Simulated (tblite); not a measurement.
Compound: C₂H₈F₃NSi₂.
Atom-mapped SMILES: `[CH3:1][SiH2:2][NH:3][SiH2:4][C:5]([F:6])([F:7])[F:8]` (hydrogens: H9, H10, H11 on C1; H12, H13 on Si2; H14 on N3; H15, H16 on Si4)

Cartesian coordinates in Å at the GFN2-xTB level; atoms count from 1:
```
atom  x, y, z in Å
C1    -2.822    0.152   -0.382
Si2   -0.993   -0.249   -0.681
N3    -0.204    0.098    0.861
Si4    1.432    0.132    1.356
C5     2.433   -0.077   -0.286
F6     2.286    0.959   -1.137
F7     2.098   -1.181   -0.989
F8     3.761   -0.179   -0.062
H9    -2.964    1.187   -0.084
H10   -3.252   -0.478    0.392
H11   -3.398   -0.008   -1.287
H12   -0.807   -1.669   -0.991
H13   -0.416    0.629   -1.697
H14   -0.855    0.258    1.614
H15    1.847   -0.995    2.191
H16    1.846    1.430    1.886
```

Method: GFN2-xTB as coded in tblite; computed harmonic values from a numerical Hessian at the method's own geometry, unscaled. Against measured fundamentals such values can be off by several per cent, at times by over 20. Modes of hydrogen on silicon can be 10 to 20 % off. One conformer, not necessarily the lowest.

Harmonic wavenumbers (cm⁻¹): 30.8, 47.0, 59.2, 80.8, 132.1, 149.9, 189.8, 196.2, 295.7, 371.9, 399.0, 450.6, 465.7, 478.5, 521.3, 558.3, 594.8, 614.6, 660.6, 701.6, 748.9, 755.0, 778.8, 781.3, 822.6, 844.8, 989.3, 1024.7, 1027.4, 1163.7, 1195.9, 1374.6, 1484.8, 1492.9, 2239.6, 2273.3, 2279.9, 2296.4, 3035.8, 3037.2, 3059.4, 3461.3.

A = 2655, B = 774.9, C = 685.8 MHz; mass 159.015 u (most abundant isotopes); point group C1, symmetry number 1.

Question: What is the zero-point energy?

Answer: Half the sum of the wavenumbers: 21583 cm⁻¹ = 61.71 kcal/mol.

Question: Give the ideal-gas entropy at 350 K and 1 bar in the rigid-rotor, harmonic-oscillator model (classical rotation).

Answer: Translation 41.92, rotation 30.29, vibration 45.33: S = 117.5 cal/(mol K).

Question: And Cp and H(350 K) − H(0)?

Answer: Cp = 48.52 cal/(mol K), of which vibrations give 40.57 (their classical limit is 42 R = 83.5); H(350 K) − H(0) = 10.54 kcal/mol without the zero-point energy, 7.76 from vibrations.

Question: Blend soft modes into free rotors: weight 1/[1 + (100 cm⁻¹/ν̃)⁴] for the oscillator and the rest for a rotor with moment μB/(μ + B), μ = h/(8π²ν), B = 10⁻⁴⁴ kg m². What vibrational entropy results?

Answer: 40.02 cal/(mol K) in place of 45.33, which changes −T·S at 350 K by +1.86 kcal/mol.

Question: Which modes carry the vibrational entropy at 350 K?

Answer: 30.8 cm⁻¹: 6.10; 47.0 cm⁻¹: 5.26; 59.2 cm⁻¹: 4.80; 80.8 cm⁻¹: 4.19; 132.1 cm⁻¹: 3.22; 149.9 cm⁻¹: 2.98 cal/(mol K); the other 36 give 18.79 together.

Hindered rotation and anharmonicity are outside this model. Other conformers, if any are populated, would add a mixing term that is left out. The structure is chiral; the term R ln 2 for an equal mix with its mirror image is left out.

Cost: the GFN2-xTB harmonic vibrations run behind this (16 atoms in its input) took 1.1 s of wall time on one thread of Arm Neoverse N1, with a peak memory of 0.18 GiB. The host was shared with other jobs, which can slow a run.
